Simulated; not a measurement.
The numbers below are computed, except where a source is named.
Task: These are the eigenvalues of the occupied orbitals of an atom or ion with whole-number occupations (eV). Code: a radial shooting solver on a logarithmic mesh with Libxc functionals. Model: Dirac Kohn-Sham, exchange-only LDA, spin-unpolarised, spherical densities, finite nucleus; Fermi nuclear charge, rms radius of each element as measured or else 0.836 A^(1/3) + 0.57 fm.

| orbital | eigenvalue |
|---|---|
| 1s1/2 | -161585.9 |
| 2s1/2 | -38091.16 |
| 2p1/2 | -37291.95 |
| 2p3/2 | -30357.79 |
| 3s1/2 | -15012.11 |
| 3p1/2 | -14708.52 |
| 3p3/2 | -12827.95 |

Which element is it, and in what charge state? The configuration may be excited. Open shells, if any, are shared by 2j + 1.

Result: Z = 103, lawrencium, charge +86: Lr86+ in [Ne] 3s2 3p5. The list shows which subshells hold electrons but not how many an open one holds; the 1s level, -5938.2 hartree, gives Z - s = 109.0 by -(Z - s)^2/2, which with screening and relativity narrows Z to a few neighbours, and the depths of the outer levels then fix element, charge and occupations together.

The calculation behind this took 0.04 s of wall time on one thread (processor not recorded).
